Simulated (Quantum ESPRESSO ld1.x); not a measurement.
The numbers below are computed, except where a source is named.
Task: The mean radii <r> (bohr) of the occupied orbitals of an atom or ion are listed with their occupations. Level of theory: Dirac Kohn-Sham, LDA (Slater exchange, Perdew-Zunger correlation), spin-unpolarised, spherical densities, point nucleus (ld1.x of Quantum ESPRESSO 7.5).

orbital     occ.      <r>
1s1/2          2  0.01340
2s1/2          2  0.05438
2p1/2    1.33333  0.04381
2p3/2    2.66667  0.05364

Name the element and its charge. Open shells, if any, are shared by 2j + 1.

Result: Z = 93, neptunium, charge +85: Np85+ in [He] 2s2 2p4. The 1s radius gives Z: for a bare nucleus <r> = (2 gamma + 1)/(2Z) with gamma = sqrt(1 - (Z/c)^2), 0.01327 bohr for Z = 93, and screening makes it slightly larger (0.01340 here). The occupations add up to 8, and the charge is Z minus that.

The run behind this took 0.57 s of wall time on one thread (processor not recorded).
